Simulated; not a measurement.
Cost and result up the ladder for GaMe2(CCH) (C₄H₇Ga) (12 atoms). The state is a singlet with charge 0. Geometry: PBE0-D4/def2-SVP.

```xyz
12

Ga    0.0570    0.0148    0.0193
C     1.5353   -0.5578   -1.1370
H     2.1563   -1.3037   -0.6142
H     2.1937    0.2922   -1.3780
H     1.1735   -1.0029   -2.0745
C     0.3002    0.9905    1.7042
H     0.7261    1.9875    1.5040
H     1.0130    0.4655    2.3601
H    -0.6486    1.1205    2.2433
C    -1.7437   -0.4078   -0.5354
C    -2.8804   -0.6800   -0.8897
H    -3.8824   -0.9188   -1.2021
```

The program on 4 threads of Intel Xeon Platinum 8259CL on a shared host. Times are rough, and most runs start from the orbitals of an earlier one. PBE0-D4/def2-TZVP serves as the yardstick here, not as an exact answer. Differences are given only for rows in sets of like size (and for xTB, whose basis is part of the method), since another set adds its own error. Binding counts from free atoms at the same level (Ga doublet, C triplet, H doublet; other spins of the atoms weren't run), without zero-point energy or a counterpoise term.

The 6-31G sets use Cartesian d functions. LC-ωPBE has ω = 0.4 bohr⁻¹. B3LYP takes the VWN-RPA correlation. Correlated methods freeze 13 core orbitals; core or outer-core shells of Ga are correlated, in sets that lack core-valence functions.

Correlated methods converge slowly with the basis.

```csv
level,functions,wall time,binding energy per atom (eV),difference from PBE0-D4/def2-TZVP (eV)
HF/6-31G,79,0.7 s,2.90,–
PBE-D4/def2-SVP,123,1.2 s,4.08,–
B3LYP-D4/6-31G,79,1.4 s,3.98,–
PBE0-D4/def2-SVP,123,1.5 s,4.03,–
PBE-D4/def2-TZVP,214,2.1 s,4.06,0.06
HF/def2-TZVP,214,2.2 s,2.97,-1.03
PBE0-D4/def2-TZVP,214,3 s,4.00,0.00
LC-ωPBE/def2-TZVP,214,3.1 s,3.98,-0.02
r2SCAN-D4/def2-TZVP (with forces),214,4.6 s,4.00,-0.01
CCSD(T)/def2-TZVP,214,89 s,3.88,-0.13
```
